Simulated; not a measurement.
Values are calculated unless marked as measured or tabulated.
The americium ion Am+, configuration [Rn] 5f4.5 6d2.5 7s1 (fractional occupations, a model configuration).

Code: a radial shooting solver on a logarithmic mesh with Libxc functionals. Model: scalar-relativistic Kohn-Sham, r2SCAN, spin-unpolarised, spherical densities, finite nucleus; meta-GGA in the generalised Kohn-Sham scheme; Fermi nuclear charge, rms radius 5.9048 fm.

Energy parts (hartree):
total: -30368.9295
kinetic: 36163.9737
electron-nucleus: -77226.2701
Hartree: 11192.9610
exchange-correlation: -499.5940

Orbitals (lengths in bohr, moments of r in powers of bohr):
orbital  occ.  eigenvalue (hartree)       <r^4>
1s          2             -4614.128   1.651e-07
2s          2             -875.4333  0.00002223
2p          6             -719.3625  0.00002091
3s          2             -224.4225   0.0007809
3p          6             -181.2836   0.0009551
3d         10             -145.5006   0.0007424
4s          2             -59.08685     0.01549
4p          6             -44.96412     0.02180
4d         10             -31.28703     0.02720
4f         14             -17.05271     0.02980
5s          2             -13.84857      0.2698
5p          6              -9.41621      0.4429
5d         10              -4.84280      0.8673
5f        4.5              -0.65809       6.088
6s          2              -2.44007       6.094
6p          6              -1.33216       14.36
6d        2.5              -0.34676       106.7
7s          1              -0.38397       260.6

The highest occupied level is 6d at -9.436 eV. Summed over all electrons, <r^2> = 79.90 bohr^2, which gives a Langevin (diamagnetic) susceptibility term of -63.3 x 10^-6 cm^3/mol. The density falls to 0.001 e/bohr^3 at r = 4.73 bohr. The electron density at the nucleus is 8.749e+06 e/bohr^3 (large components only).

The run behind this took 0.21 s of wall time on one thread (processor not recorded).
